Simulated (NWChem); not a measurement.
System: C$_{3}$H$_{3}$FO; SMILES FC1=CCO1

```xyz
8

F     -0.0614    -1.7629     0.0000
C      0.0890    -0.4573     0.0000
C      1.0794     0.4391     0.0000
C     -0.0353     1.4650     0.0000
O     -1.0176     0.3391     0.0000
H      2.1555     0.4484     0.0000
H     -0.1775     2.0626    -0.9037
H     -0.1775     2.0626     0.9037
```
Atoms are numbered in this order, from 1.

Program: NWChem. Geometry: optimised at B3LYP/6-31G* (spherical d). GIAO values for the isolated, static molecule; σ is the absolute isotropic shielding, δ = σ(reference) − σ with the isolated reference molecule computed at the same levels (13C: tetramethylsilane, 19F: trichlorofluoromethane, 1H: tetramethylsilane, 17O: water).

```json
[
 {"level": "PBE/pcSseg-1", "δ F1 (ppm)": "-85.9", "δ C2 (ppm)": "161.0", "δ C3 (ppm)": "71.9", "δ C4 (ppm)": "71.8", "δ O5 (ppm)": "203.0", "δ H6 (ppm)": "4.32", "δ H7 (ppm)": "4.62"},
 {"level": "PBE0/pcSseg-1", "δ F1 (ppm)": "-68.1", "δ C2 (ppm)": "162.4", "δ C3 (ppm)": "74.5", "δ C4 (ppm)": "70.2", "δ O5 (ppm)": "187.1", "δ H6 (ppm)": "4.43", "δ H7 (ppm)": "4.58"},
 {"level": "BHandHLYP/pcSseg-1", "δ F1 (ppm)": "-55.4", "δ C2 (ppm)": "165.3", "δ C3 (ppm)": "76.1", "δ C4 (ppm)": "69.4", "δ O5 (ppm)": "174.4", "δ H6 (ppm)": "4.52", "δ H7 (ppm)": "4.58"}
]
```
